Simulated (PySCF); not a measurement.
From computed data to an observable: oscillator strength and radiative lifetime

In(Cl)2(Me)(NH3) (CH6Cl2InN), SMILES N.[CH3][In]([Cl])[Cl] (of its parts, which are bonded in the computed structure), neutral, multiplicity 1.

Geometry optimised at B3LYP-D3(BJ)/def2-SVP. The structure was generated by enumeration; whether it is a known compound was not checked. The def2 effective core potentials stand for the cores of In; spin–orbit coupling is left out.

TDDFT-CAM-B3LYP/def2-SVPD (PySCF) puts the first singlet state with f over 0.02 at 6.17 eV (vertical), with the transition dipole (0.000, 0.000, -0.567) in atomic units.

Problem. Find the oscillator strength, the wavelength and the radiative lifetime that this transition would have in vacuum if emission retraced absorption.

Solution. 
|μ|² = 0.3215 au, so |μ| = 1.44 D. ΔE = 6.17/27.211 = 0.2267 hartree. f = (2/3) ΔE |μ|² = 0.049 (the program prints 0.049).
λ = 1239.84/6.17 = 201 nm; ν = 49764 cm⁻¹.
Einstein's coefficient A = 0.6670 ν² f s⁻¹ (ν in cm⁻¹) = 8.0e7 s⁻¹, so τ = 1/A = 12 ns. This state is S1. The figure is the radiative limit of this one transition; relaxation, internal conversion, crossing to triplets and a medium change what is measured.
